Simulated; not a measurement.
Reaction (formal exchange of groups at a Ga–C bond): `[BH2][GaH][CH2]CF` + `[CH3][GeH2][CH3]` → `[BH2][GaH][GeH2][CH3]` + `CCCF`

Isolated molecules relaxed with PBE0-D4/def2-TZVP; ΔE leaves out vibrations. CCSD(T)/CBS is the MP2 limit (def2-TZVPP, def2-QZVPP) plus CCSD(T) − MP2 in def2-TZVPP, frozen cores. DFT in def2-TZVPP. B3LYP here is the variant with VWN-RPA as its local correlation; programs differ in this. For Ga, Ge outer-core shells are correlated without core-valence functions, which leaves a few kJ/mol of doubt a bond. Scalar relativity is left out up to krypton. One conformer a species, not always the lowest.

(1) Is it downhill or uphill in electronic energy at CCSD(T)/CBS, and by how much? (Estimate.)

(2) What do these levels give: PBE-D4, r2SCAN-D4, PBE0-D4, B3LYP-D4, ωB97X-V, ωB97M-V, B2PLYP, HF/def2-TZVPP, CCSD/def2-TZVPP, HF/def2-QZVPP, SCS-MP2/def2-QZVPP, CCSD/CBS(def2)? (Estimate.)

Largest T1 diagnostic among the species: 0.013.

## Answers

(1) The calculation gave: Downhill: ΔE = -13.8 kJ/mol.

(2) The calculation gave: PBE-D4 -24.2, r2SCAN-D4 -17.1, PBE0-D4 -24.4, B3LYP-D4 -22.1, ωB97X-V -14.2, ωB97M-V -12.4, B2PLYP -16.9, HF/def2-TZVPP -25.8, CCSD/def2-TZVPP -13.6, HF/def2-QZVPP -26.3, SCS-MP2/def2-QZVPP -9.9, CCSD/CBS(def2) -16.4 kJ/mol.

In def2-TZVPP, CCSD(T) changes the Hartree–Fock value by +14.8 kJ/mol (the triples alone add +2.6 kJ/mol) and MP2 changes it by +20.3 kJ/mol.

Wall-clock times of runs on species here (11 to 12 atoms): PBE-D4/def2-TZVPP single point (4 runs), 1.7 to 5.5 s each on 2 to 4 threads; PBE0-D4/def2-TZVP vibrational analysis (3 runs), 71 s to 4.2 min each on 2 to 4 threads, plus one NVIDIA H100 GPU for one of the runs. They ran on various AMD EPYC, Arm Neoverse and Intel Xeon processors (where recorded). Some hosts and some GPUs were shared, so the times are rough. The program was a development build.
